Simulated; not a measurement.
Reactions of C₃H₇ClSi (`CC(C)[Si]Cl`).

Calculated with an electronic-structure code (gas phase, PBE0-D4/def2-TZVP geometries, no zero-point term in ΔE). CCSD(T)/CBS is the MP2 limit (def2-TZVPP, def2-QZVPP) plus CCSD(T) − MP2 in def2-TZVPP, frozen cores. This one scheme is used for every species. DFT in def2-TZVPP. B3LYP here is the variant with VWN-RPA as its local correlation; programs differ in this. For Br, Ga, Ge outer-core shells are correlated without core-valence functions, which leaves a few kJ/mol of doubt a bond. Scalar relativity is left out up to krypton. One conformer a species, not always the lowest. Close contacts that the SMILES don't draw, and that count in the energies: Cl···B 2.11 Å in `B[C](F)(Cl)[GeH3]`.

```json
{"reaction": "`CC(C)[Si]Cl` + `N[SiH](O)S` → `CS[SiH](N)O` + `CC[Si]Cl`", "CCSD(T)/CBS(def2) (kJ/mol)": "12"}
{"reaction": "`CC(C)[Si]Cl` → `C[Si]1(Cl)CC1`", "CCSD(T)/CBS(def2) (kJ/mol)": "-62"}
{"reaction": "`CC(C)[Si]Cl` + `CS[SiH3]` → `C[Si]Cl` + `CC(C)S[SiH3]`", "CCSD(T)/CBS(def2) (kJ/mol)": "-26"}
{"reaction": "`CC(C)[Si]Cl` + `[OH][Ga]([Br])[O][SiH3]` → `CC(C)[O][Ga]([Br])[O][SiH3]` + `[SiH]Cl`", "CCSD(T)/CBS(def2) (kJ/mol)": "?"}
{"reaction": "`CC(C)[Si]Cl` + `CNC` → `CN(C)[Si]Cl` + `CCC`", "CCSD(T)/CBS(def2) (kJ/mol)": "-144"}
{"reaction": "`CC(C)[Si]Cl` → `[SiH3]C/C=C/Cl`", "CCSD(T)/CBS(def2) (kJ/mol)": "98"}
{"reaction": "`CC(C)[Si]Cl` + CH₃SH → `CS[Si]Cl` + `CCC`", "CCSD(T)/CBS(def2) (kJ/mol)": "?"}
{"reaction": "`CC(C)[Si]Cl` + `OBS` → `CC(C)OBS` + `[SiH]Cl`", "CCSD(T)/CBS(def2) (kJ/mol)": "?"}
{"reaction": "`CC(C)[Si]Cl` + `B[CH](F)[GeH3]` → `CC(C)[SiH]` + `B[C](F)(Cl)[GeH3]`", "CCSD(T)/CBS(def2) (kJ/mol)": "206"}
{"reaction": "`CC(C)[Si]Cl` + H₂O → `O[Si]Cl` + `CCC`", "CCSD(T)/CBS(def2) (kJ/mol)": "-161"}
```

**Question.** Fill in the missing values. (Best estimate.)

**Answer.** The program gave: `CC(C)[Si]Cl` + `[OH][Ga]([Br])[O][SiH3]` → `CC(C)[O][Ga]([Br])[O][SiH3]` + `[SiH]Cl`: +66.6 kJ/mol; `CC(C)[Si]Cl` + CH₃SH → `CS[Si]Cl` + `CCC`: -122.5 kJ/mol; `CC(C)[Si]Cl` + `OBS` → `CC(C)OBS` + `[SiH]Cl`: +59.7 kJ/mol.

Largest T1 diagnostic: 0.014, for `CS[Si]Cl`.

Wall times of runs on species here (3 to 18 atoms): PBE0-D4/def2-TZVPP single point (24 runs), 0.2 to 25 s each on 2 to 4 threads, plus one NVIDIA H100 GPU for 3 of the runs; PBE0-D4/def2-TZVP vibrational analysis (16 runs), 0.8 s to 3.9 min each on 2 to 4 threads, plus one NVIDIA H100 GPU for one of the runs. They ran on various AMD EPYC, Arm Neoverse and Intel Xeon processors (where recorded). Some hosts and some GPUs were shared with other jobs. The program was a development build.
